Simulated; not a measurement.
Total energies of cyclo-(H2SiNMe)2 (C2H10N2Si2) from the program at PBE0-D4/def2-TZVP, gas phase (1 Eh = 27.2114 eV = 2625.5 kJ/mol). The reference geometry is relaxed at r2SCAN-D4/def2-SVP.

```
                 state                       geometry  energy (Eh)
      charge 0 singlet                      reference   -770.41461
      charge 1 doublet                      reference   -770.10960
      charge 1 doublet  relaxed at r2SCAN-D4/def2-SVP   -770.11595
free Si atom (triplet)                              –   -289.24943
 free H atom (doublet)                              –     -0.50104
 free N atom (quartet)                              –    -54.54382
 free C atom (triplet)                              –    -37.80537
```

Task: Work out the vertical ionisation energy to the doublet.

Result: E(charge 1 doublet) − E(charge 0 singlet) = -770.10960 − (-770.41461) = 0.30501 Eh = 8.30 eV. For comparison, −ε of the highest occupied level is 6.52 eV at this level, 1.78 eV less.

Task: How much does the charge 1 doublet relax, and what is the adiabatic ionisation energy?

Result: Relaxation: -770.10960 − (-770.11595) = 0.00635 Eh = 0.17 eV. Adiabatic ionisation energy: 0.29866 Eh = 8.13 eV, without zero-point energy. 

Task: What is the binding energy per atom against free atoms?

Result: Atoms: 2 × (-289.24943) + 10 × (-0.50104) + 2 × (-54.54382) + 2 × (-37.80537) = -768.20764 Eh. Binding: -768.20764 − (-770.41461) = 2.20697 Eh = 60.05 eV, or 3.75 eV for each of 16 atoms (no zero-point energy, no counterpoise term).

Time and hardware: 3 timed runs behind this (PBE0-D4/def2-TZVP single point; inputs of 16 atoms) needed 6 to 24 s of wall time each, on 2 threads of AMD EPYC 7R13. Launch command: `dft run in.yaml --threads 2 --pin off --events-out ev --progress --plain --max-ram 32768MiB --backend cpu`. The hosts were shared with other jobs. The program was a development build.
